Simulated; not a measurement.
`C[SiH2][SiH2][SiH2]F`, relaxed with RKS PBE-D4/def2-SVP from a rough embedded geometry. The force threshold is 0.03 eV/Å; the program also tests the step.

Total charge 0; spin multiplicity 1.

Start:

```xyz
14

C     0.692    1.569    1.154
Si   -0.181    1.399   -0.387
Si    0.284   -0.661   -1.299
Si   -0.760   -2.180    0.069
F    -0.075   -2.039    1.575
H     0.514    2.575    1.667
H     1.765    1.477    1.076
H     0.337    0.834    1.942
H     0.246    2.519   -1.327
H    -1.648    1.575   -0.194
H     1.746   -0.835   -1.460
H    -0.355   -0.727   -2.700
H    -2.140   -1.964    0.239
H    -0.425   -3.541   -0.355
```

By how much does the energy fall, and how many steps does the optimiser take? (Estimate.)

The program gave: 10.49 kcal/mol, in 14 steps, 1 of them rejected.

Which bonds change most? (An estimate is asked.)

The calculation gave: C1–Si2 from 1.779 to 1.893 Å; Si4–H13 from 1.406 to 1.506 Å; Si3–Si4 from 2.296 to 2.355 Å; Si2–Si3 from 2.300 to 2.356 Å.

Give the relaxed structure. (Best estimate.)

The program gave:
```xyz
14

C     0.782    1.539    1.254
Si   -0.157    1.493   -0.390
Si    0.178   -0.607   -1.404
Si   -0.725   -2.194    0.083
F    -0.508   -1.590    1.612
H     0.567    2.474    1.808
H     1.875    1.478    1.082
H     0.477    0.673    1.875
H     0.291    2.596   -1.317
H    -1.639    1.656   -0.165
H     1.649   -0.877   -1.606
H    -0.517   -0.733   -2.736
H    -2.206   -2.362   -0.131
H    -0.067   -3.548    0.035
```
